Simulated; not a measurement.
CH6AlClO, closed shell: a trajectory.

The input file, in.yaml:

```yaml
crystal:
  periodic: [false, false, false]
  atoms:
    - {symbol: Al, position_ang: [-0.367960, -0.458457, 0.366687]}
    - {symbol: H, position_ang: [-0.154054, -2.011201, 0.648721]}
    - {symbol: C, position_ang: [-0.699561, 0.263202, -1.408909]}
    - {symbol: Cl, position_ang: [-1.273031, 0.629996, 2.001249]}
    - {symbol: H, position_ang: [2.018842, -0.569357, 1.201912]}
    - {symbol: O, position_ang: [1.472323, 0.159334, 0.884685]}
    - {symbol: H, position_ang: [-0.023000, -0.166333, -2.154401]}
    - {symbol: H, position_ang: [-0.581828, 1.350377, -1.435191]}
    - {symbol: H, position_ang: [-1.720462, 0.042815, -1.736407]}
    - {symbol: H, position_ang: [1.328830, 0.759623, 1.631654]}
basis:
  gaussian: {orbitals: def2-SVP}
hamiltonian: {xc: pbe0, dispersion: d4}
md: {n_steps: 30, timestep: 0.75, temperature: 100, ensemble: npt, seed: 109, initial_velocities: maxwell_boltzmann}
```

Run by:

```bash
dft run in.yaml --threads 4 --pin off --events-out ev --progress --plain --max-ram 9574MiB
```

Output of the program:

```
Error: YAML parse error: error: line 17 column 63: unknown variant `npt`, expected one of nve, nve_milne, nvt_langevin, nvt_nose_hoover, npt_langevin
  --> <input>:17:63
   |
15 |   gaussian: {orbitals: def2-SVP}
16 | hamiltonian: {xc: pbe0, dispersion: d4}
17 | md: {n_steps: 30, timestep: 0.75, temperature: 100, ensemble: npt, seed: 109, initial_velocities: maxwell_boltzmann}
   |                                                               ^ unknown variant `npt`, expected one of nve, nve_milne, nvt_langevin, nvt_nose_hoover, npt_langevin
```

Hardware: 4 CPU threads of an Intel Xeon, shared host. Wall time about 0.05 s.


The program refused the input. The ensemble's name is not one that the program knows.